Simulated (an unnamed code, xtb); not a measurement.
Reaction R1 + R2 → P1, each structure at its B3LYP-D3(BJ)/def2-TZVP stationary point, reached from a drawn start (curvature not checked).
R1: C2H8AlN (SMILES [CH3][Al]([CH3])[NH2]), charge 0, multiplicity 1.
P1, C2H10AlNO (SMILES N.[CH3][Al]([CH3])[OH]) (charge 0, multiplicity 1):
```xyz
15

Al     0.289    -0.005    -0.286
N      0.290    -0.018     1.772
H      0.841     0.775     2.089
H     -0.621     0.021     2.216
H      0.767    -0.860     2.083
O      2.033    -0.046    -0.300
H      2.572    -0.060    -1.089
C     -0.587     1.712    -0.720
H     -0.595     1.893    -1.800
H     -1.634     1.740    -0.399
H     -0.082     2.571    -0.267
C     -0.668    -1.671    -0.744
H     -1.715    -1.655    -0.422
H     -0.686    -1.836    -1.827
H     -0.204    -2.561    -0.305
```
R2, H2O (SMILES O) (charge 0, multiplicity 1):
```json
[
 {"atom": "O", "x (Å)": "0.0000", "y (Å)": "0.0000", "z (Å)": "0.3896"},
 {"atom": "H", "x (Å)": "0.0000", "y (Å)": "0.7650", "z (Å)": "-0.1949"},
 {"atom": "H", "x (Å)": "0.0000", "y (Å)": "-0.7650", "z (Å)": "-0.1949"}
]
```

P less R. No zero-point or thermal terms. One arrangement of each flexible species, with no search for the lowest. No counterpoise correction.

Frozen-core correlation throughout.

Codes used: unnamed code; xtb for the GFN methods. Each number belongs to the level named beside it.

**Question.** What is the computed reaction energy (CCSD(T)/aug-cc-pV(D+d)Z)?

**Answer.** -35.7 kcal/mol

**Question.** Give the reaction energy at the level GFN1-xTB.

**Answer.** -61.8 kcal/mol

**Question.** What is the computed reaction energy (SCS-MP2/aug-cc-pV(T+d)Z)?

**Answer.** -35.4 kcal/mol
